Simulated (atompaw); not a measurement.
# F PAW (atompaw): all-electron and pseudo phase curves

atompaw 4.2.0.5 input, output lines left out:

```
F 9
GGA-PBE scalarrelativistic loggrid 1500 logderivrange -4 5 226
2 2 0 0 0 0
2 0 1.75
2 1 5.25
0 0 0
c
v
v
2
1.55 1.25 1.15 1.45
y
-1.5
n
y
4.5
n
y
-0.05
n
modrrkj vanderbiltortho sinc
bessel
1.55
1.55
1.55
1.55
1.55
```

The phase is arctan(r·u′/u) with u = r·R(r), unwrapped; energies in Ry, scanned from -4 to 5 Ry. A pole is an energy at which the radial function vanishes at the test radius. The pseudo phase is shifted by a multiple of π to meet the all-electron one at the reference energy, and phase errors are pseudo minus all-electron; the curves can meet again beyond the range given. Levels narrower than the energy grid can be missing from the lists of poles.

Problem. For each channel, where are the poles, and over which energies does the pseudopotential scatter like the atom?

Solution.

```
channel  radius (bohr)  reference energy (Ry)  poles, all-electron  poles, pseudo  unbroken range about the reference energy with phases within 0.05 rad  phase error 1 Ry above the reference energy (rad)
      s           1.55                  -2.21                -1.08    -1.08, 2.39                                                              below 0.9                                             -0.000
      p           1.55                  -0.82                 0.29           0.27                                                              below 4.3                                             -0.006
      d           1.55                  -0.05                 none           none                                                              below 3.4                                             +0.000
```

Phases in the d channel:

| E (Ry) | all-electron | pseudo |
| --- | --- | --- |
| -4.00 | 1.306 | 1.306 |
| -3.76 | 1.300 | 1.301 |
| -3.52 | 1.295 | 1.295 |
| -3.28 | 1.289 | 1.289 |
| -3.04 | 1.282 | 1.283 |
| -2.80 | 1.276 | 1.276 |
| -2.56 | 1.269 | 1.269 |
| -2.32 | 1.261 | 1.262 |
| -2.08 | 1.253 | 1.253 |
| -1.84 | 1.244 | 1.244 |
| -1.60 | 1.234 | 1.235 |
| -1.36 | 1.224 | 1.224 |
| -1.12 | 1.213 | 1.213 |
| -0.88 | 1.201 | 1.201 |
| -0.64 | 1.187 | 1.187 |
| -0.40 | 1.173 | 1.173 |
| -0.16 | 1.156 | 1.156 |
| 0.08 | 1.138 | 1.138 |
| 0.32 | 1.117 | 1.117 |
| 0.56 | 1.094 | 1.094 |
| 0.80 | 1.068 | 1.068 |
| 1.04 | 1.038 | 1.038 |
| 1.28 | 1.003 | 1.004 |
| 1.52 | 0.962 | 0.964 |
| 1.76 | 0.914 | 0.917 |
| 2.00 | 0.857 | 0.861 |
| 2.24 | 0.787 | 0.794 |
| 2.48 | 0.702 | 0.713 |
| 2.72 | 0.598 | 0.614 |
| 2.96 | 0.469 | 0.493 |
| 3.20 | 0.312 | 0.347 |
| 3.44 | 0.127 | 0.175 |
| 3.68 | -0.079 | -0.018 |
| 3.92 | -0.292 | -0.220 |
| 4.16 | -0.493 | -0.416 |
| 4.40 | -0.670 | -0.593 |
| 4.64 | -0.819 | -0.745 |
| 4.88 | -0.941 | -0.872 |

The atompaw run behind this took 1.2 s of wall time on one thread (processor not recorded).
